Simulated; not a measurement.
Reactions of C2H5ClO2Si, SMILES `CC(=O)O[SiH2]Cl`.

Isolated molecules relaxed with PBE0-D4/def2-TZVP; ΔE leaves out vibrations. CCSD(T)/CBS is the MP2 limit (def2-TZVPP, def2-QZVPP) plus CCSD(T) − MP2 in def2-TZVPP, frozen cores. For Ge outer-core shells are correlated without core-valence functions, which leaves a few kJ/mol of doubt a bond. Scalar relativity is left out up to krypton. One conformer a species, not always the lowest.

**Question.** Order these by ΔE at CCSD(T)/CBS, lowest first. (An estimate is asked.)
A. `CC(=O)O[SiH2]Cl` + `CCC(Cl)Cl` → `C[SiH2]OC(C)=O` + `ClCC(Cl)Cl`
B. `CC(=O)O[SiH2]Cl` + `CC[NH][GeH3]` → `CC[N]([GeH3])[SiH2]Cl` + `CC(=O)O`
C. `CC(=O)O[SiH2]Cl` + `BCCBC` → `BCC[SiH2]Cl` + `CBOC(C)=O`
D. `CC(=O)O[SiH2]Cl` + `CC(N)F` → `NC(F)[SiH2]Cl` + `COC(C)=O`

**Answer.** C (-25.3 kJ/mol), B (+9.3 kJ/mol), A (+126.1 kJ/mol), D (+175.8 kJ/mol).

Largest T1 diagnostic: 0.015, for `CC(=O)O`.

Wall times of runs on species here: CCSD(T)/def2-TZVPP single point (13 runs), 6 s to 14 min each. They ran on 2 to 4 threads of various AMD EPYC, Arm Neoverse and Intel Xeon processors (where recorded), plus one NVIDIA H100 GPU for 3 of the runs. Some shared hosts and GPUs; development build.
